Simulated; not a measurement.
**Ligand exchange: KBr + C4H11N → KNH2 + C4H9Br**

Species: KBr, singlet; C4H11N (tert-butylamine) `CC(C)(C)N`, singlet; KNH2 `[NH2][K]`, singlet; C4H9Br (2-bromo-2-methylpropane) `CC(C)(C)Br`, singlet. The partners trade Br for NH2: K–Br and C–NH2 bonds give way to K–NH2 and C–Br.

Shapes, held fixed at every level: PBE0-D4/def2-TZVP. Flexible molecules stand in one conformer, not always the lowest. Programs: an electronic-structure code. The zero-point and thermal change to 298 K, harmonic and unscaled (PBE0-D4/def2-TZVP), is -11.7 kJ/mol.

```tsv
level	kind	ΔH(298 K) (kJ/mol)	less CCSD(T)/def2-TZVPP
HF/def2-SVP	Hartree–Fock	+299.8	+73.1
BHLYP-D4/def2-TZVPP	global hybrid	+245.1	+18.4
r2SCAN0-D4/def2-TZVPP	global hybrid	+241.7	+15.0
wB97M-V/def2-TZVPP	range-separated hybrid	+231.3	+4.6
B2PLYP/def2-TZVPP	double hybrid	+226.0	-0.7
MP2/def2-SVP	perturbation theory	+263.1	+36.4
CCSD/def2-SVP	coupled cluster or CI	+269.3	+42.6
CCSD(T)/def2-TZVPP	coupled cluster or CI	+226.7	0.0
```

The highest level, CCSD(T)/def2-TZVPP, gives ΔH(298 K) = +226.7 kJ/mol; the levels span +226.0 to +299.8. The column of differences is taken from that level and isn't an error. No measured value is set beside it here. Relativity is left out for Br. Outer-core shells of Br, K are correlated in most correlated rows, in sets that cover them unevenly.

Timing: 28 timed runs behind this (inputs of 2 to 16 atoms) needed 0.6 s to 10 min of wall time each (median 5.8 s), on 2 to 4 threads of AMD EPYC 7R13 (where recorded), plus one NVIDIA H100 GPU for 7 of the runs. Some hosts and some GPUs were shared, so the times are rough. The program was a development build.
